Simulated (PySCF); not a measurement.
The same groups moved round the core (furan fluoro+boryl). Isolated molecules, 0 K electronic values unless said otherwise. One relaxed conformer stands for each flexible species; it need not be the lowest. Strings in code marks are SMILES.

The T1 excitation (TDA) from two functionals at the same geometries (B3LYP-D3(BJ)/def2-SVP), both in PySCF: PBE-D3(BJ)/def2-TZVP and M06-2X/def2-TZVP. Excitations are Tamm–Dancoff values on a coarser integration grid. The basis has no diffuse functions, so Rydberg states are missing or too high.

```tsv
species	M06-2X/def2-TZVP (eV)
`Bc1cc(F)co1`	3.16
`o1c(B)ccc1F`	3.20
`Bc1ccoc1F`	3.68
`Bc1cocc1F`	3.73
```

What does PBE-D3(BJ)/def2-TZVP give for each?


- `Bc1cc(F)co1`: 2.85
- `o1c(B)ccc1F`: 2.97
- `Bc1ccoc1F`: 3.06
- `Bc1cocc1F`: 2.99
Over these rows, drawn at random from the members with no instability flagged (it was tested for open shells, ions and some series alone), PBE minus M06-2X: mean -0.48 eV, from -0.74 eV to -0.24 eV.
